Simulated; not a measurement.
A made-up structure of C2H2AlO, doublet:

```
atom    x (Å)    y (Å)    z (Å)
  C1   2.0235  -2.3022   1.1791
  C2   1.1798  -1.1795   0.8779
  O3   0.3305  -0.1477   0.4596
 Al4  -0.8755   0.9333  -0.5836
  H5  -1.3007   0.2829  -2.1582
  H6  -1.3576   2.4133   0.2252
```

It is relaxed with PBE-D4/def2-SVP and then PBE0-D4/def2-TZVP. Atoms count as bonded within 1.22 times the sum of their covalent radii (H–H: 0.88 Å). The end point is not checked to be a true minimum.

Task: Does its bonding change? (Judge from chemistry; the calculation decides.)

Result: The calculation gives: No: no bond forms or breaks.

Where it ends: The first stage lowers the energy by 1.45 eV in 13 steps. It ends as C₂H₂AlO ([C][C][O][AlH2]):
C1  (1.807, -2.055, 1.057)
C2  (1.054, -1.054, 0.784)
O3  (0.297, -0.133, 0.406)
Al4  (-0.781, 0.833, -0.522)
H5  (-1.163, 0.256, -1.928)
H6  (-1.214, 2.153, 0.202)
(Å)

Labels in which every atom is bracketed show which atoms are joined, not bond orders.

For scale, one of the runs: PBE0-D4/def2-TZVP relaxation, 142 basis functions, launched by `dft run in.yaml --threads 2 --pin off --events-out ev --progress --plain --max-ram 4352MiB`. The run took about 3.7 min on 2 CPU threads of an Arm Neoverse V2 (shared host).
